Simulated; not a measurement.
A set of 12 reactions (ligand exchange), with CCSD(T)/CBS values in kJ/mol:

```tsv
reaction	ΔE
`B[CH](Cl)[GaH][OH]` + H₂S → `[OH][GaH][SH]` + `BCCl`	-91.5
`[CH3][Zn][Br]` + `S[Si](Cl)(Cl)Cl` → `[CH3][Zn][S][Si](Cl)(Cl)Cl` + HBr	31.6
`C[NH][SnH]([F])[Cl]` + HCl → `C[NH][SnH]([Cl])[Cl]` + H–F	-36.8
`[F][Al]([SiH3])[SH]` + H₂S → `[F][Al]([SH])[SH]` + SiH₄	-101.8
`[SiH3][SiH]1BO1` + `[AsH3]` → `[SiH3][AsH2]` + `B1O[SiH2]1`	-25.2
`CO[Si](F)(F)S` + H–F → `CO[Si](F)(F)F` + H₂S	-92.1
`[AlH2][SiH2]P` + H₂Se → `[AlH2][SeH]` + `[SiH3]P`	-125.3
`F[SiH2]B[SiH3]` + HCl → `[SiH3]Cl` + `B[SiH2]F`	-100.5
`[OH][Mg][O][SiH3]` + `C[SiH2][TeH]` → `C[SiH2][Te][SiH3]` + `[OH][Mg][OH]`	58.0
`B/C=C/[SiH3]` + `[OH][Mg][Cl]` → `[SiH3][O][Mg][Cl]` + `BC=C`	-125.6
`[GeH3][B]1O[SiH2]1` + `[SiH3]S` → `[SiH3][S][GeH3]` + `B1O[SiH2]1`	-45.5
`OB(Cl)C=S` + `O[SiH3]` → `OB(Cl)O[SiH3]` + `C=S`	-106.4
```

Gas-phase electronic energies from the program, PBE0-D4/def2-TZVP geometries. CBS: MP2 limit from def2 TZ/QZ plus the TZ coupled-cluster correction, frozen cores. This one scheme is used for every species. Functionals use def2-TZVPP. B3LYP here is the variant with VWN-RPA as its local correlation; programs differ in this. def2 core potentials past Kr. For As, Br, Ga, Ge, Mg, Se, Sn, Te outer-core shells are correlated without core-valence functions, which leaves a few kJ/mol of doubt a bond. Scalar relativity is left out up to krypton. One conformer a species, not always the lowest. Close contacts that the SMILES don't draw, and that count in the energies: Cl···B 2.10 Å in `B[CH](Cl)[GaH][OH]`; Cl···Zn 2.90 Å in `[CH3][Zn][S][Si](Cl)(Cl)Cl`.

(1) Give the mean, mean absolute and largest difference (level minus CCSD(T)/CBS, kJ/mol) for: B3LYP-D4, ωB97X-V, ωB97M-V, B2PLYP, PBE0, HF/def2-TZVPP, MP2/def2-TZVPP, SCS-MP2/def2-TZVPP, CCSD/def2-TZVPP, CCSD(T)/def2-TZVPP, SCS-MP2/def2-QZVPP, HF/CBS(def2), MP2/CBS(def2), CCSD/CBS(def2). (Estimate.)

The largest T1 diagnostic in the set is 0.017, for `B1O[SiH2]1` (customary mark 0.02).

CCSD(T)/CBS is a level of theory with its own doubt, and the functionals carry their triple-zeta basis error, so these figures describe this set and don't rank the functionals.

Answers

(1) The calculation gave: 
```json
{"level": "B3LYP-D4", "mean": "0.9", "mean absolute": "3.1", "largest": "-8.6"}
{"level": "ωB97X-V", "mean": "1.0", "mean absolute": "3.4", "largest": "-8.8"}
{"level": "ωB97M-V", "mean": "-0.7", "mean absolute": "2.5", "largest": "5.0"}
{"level": "B2PLYP", "mean": "-0.6", "mean absolute": "4.5", "largest": "-9.4"}
{"level": "PBE0", "mean": "3.6", "mean absolute": "5.9", "largest": "9.0"}
{"level": "HF/def2-TZVPP", "mean": "-9.5", "mean absolute": "19.9", "largest": "-44.0"}
{"level": "MP2/def2-TZVPP", "mean": "-3.2", "mean absolute": "4.1", "largest": "-9.4"}
{"level": "SCS-MP2/def2-TZVPP", "mean": "-2.9", "mean absolute": "5.0", "largest": "-9.2"}
{"level": "CCSD/def2-TZVPP", "mean": "0.1", "mean absolute": "4.1", "largest": "10.2"}
{"level": "CCSD(T)/def2-TZVPP", "mean": "1.3", "mean absolute": "2.3", "largest": "6.0"}
{"level": "SCS-MP2/def2-QZVPP", "mean": "-3.8", "mean absolute": "5.2", "largest": "-11.4"}
{"level": "HF/CBS(def2)", "mean": "-9.7", "mean absolute": "21.0", "largest": "-43.6"}
{"level": "MP2/CBS(def2)", "mean": "-4.4", "mean absolute": "6.2", "largest": "-10.9"}
{"level": "CCSD/CBS(def2)", "mean": "-1.2", "mean absolute": "2.9", "largest": "-6.9"}
```

Wall-clock times of runs on species here (2 to 12 atoms): PBE0-D4/def2-TZVPP single point (43 runs), 0.15 to 6 s each on 2 to 4 threads, plus one NVIDIA H100 GPU for one of the runs; wB97X-V/def2-TZVPP single point (43 runs), 0.4 to 16 s each on 2 to 4 threads, plus one NVIDIA H100 GPU for one of the runs; wB97M-V/def2-TZVPP single point (43 runs), 0.55 to 23 s each on 2 to 4 threads, plus one NVIDIA H100 GPU for one of the runs; PBE0-D4/def2-TZVP relaxation (43 runs), 0.6 to 94 s each on 2 to 4 threads, plus one NVIDIA H100 GPU for one of the runs; CCSD(T)/def2-QZVPP single point (12 runs), 0.75 s to 2.5 min each on 2 to 4 threads, plus one NVIDIA H100 GPU for one of the runs; PBE0-D4/def2-TZVP vibrational analysis (42 runs), 1.2 s to 4.9 min each on 2 to 4 threads, plus one NVIDIA H100 GPU for one of the runs. They ran on various AMD EPYC, Arm Neoverse and Intel Xeon processors (where recorded). Some hosts and some GPUs were shared, so the times are rough. The program was a development build.
